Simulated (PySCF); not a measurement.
**[Dy(NCS)2]+ at several levels of theory**

Computed with PySCF 2.14.0 (density fitting, no spin-orbit coupling) at the geometry relaxed with PBE0:

```xyz
7
[Dy(NCS)2]+ (singlet in the valence; each metal's 4f electrons, 9 of them, lie in its core potential, out of spins and levels)
Dy    0.0000    0.0000   -1.1702
N     1.7116    0.0000    0.0014
C     2.6287    0.0000    0.8076
S     3.8059    0.0000    1.8219
N    -1.7116    0.0000    0.0014
C    -2.6287    0.0000    0.8076
S    -3.8059    0.0000    1.8219
```

| level | basis | state | HOMO (eV) | gap (eV) | charge on Dy1 (e) | population of f-type functions on Dy1 (polarisation alone where 4f lies in the core) | dipole about the centre of mass (D) | largest force component (eV/Å) |
| --- | --- | --- | --- | --- | --- | --- | --- | --- |
| PBE0 | Dy lcecp-1-SVP with ECP55, N def2-SVP, C def2-SVP, S def2-SVP | singlet | -11.03 | 3.79 | 1.42 | 0.05 | 6.64 | 0.01 |
| PBE0 | Dy lcecp-1-TZVP with ECP55, N def2-TZVP, C def2-TZVP, S def2-TZVP | singlet | -11.00 | 3.78 | 1.75 | 0.05 | 6.65 | 0.42 |

In the lcecp rows the 4f levels are missing from HOMO and gap, and the state counts the valence alone.

Charges are Mulliken's, which hang on the basis. The relaxation used the grid (50, 194), these runs (75, 302) or, all-electron (x2c bases, spin-free X2C Hamiltonian), (99, 590).

Problem. A further run in the first row's basis gives HOMO (eV) -9.95, gap (eV) 2.14, charge on Dy1 (e) 1.28, population of f-type functions on Dy1 (polarisation alone where 4f lies in the core) 0.05, dipole about the centre of mass (D) 5.92, largest force component (eV/Å) 0.76. Which level was it?
A. revPBE
B. wB97X

Solution. A. The others give HOMO -13.09 eV (wB97X).

In the first row's basis the gap widens with exact exchange: 2.1 eV for revPBE (none); 3.8 eV for PBE0 (a fixed share); 7.8 eV for wB97X (rising or full at long range).

An lcecp potential fixes the number of 4f electrons, so in runs with it no electron can move into or out of that shell.

Run times: 4 timed runs behind this (inputs of 7 atoms) needed 8.2 to 19 s of wall time each, on 2 threads of AMD EPYC 7R43 (Zen 3). The hosts were shared with other jobs.
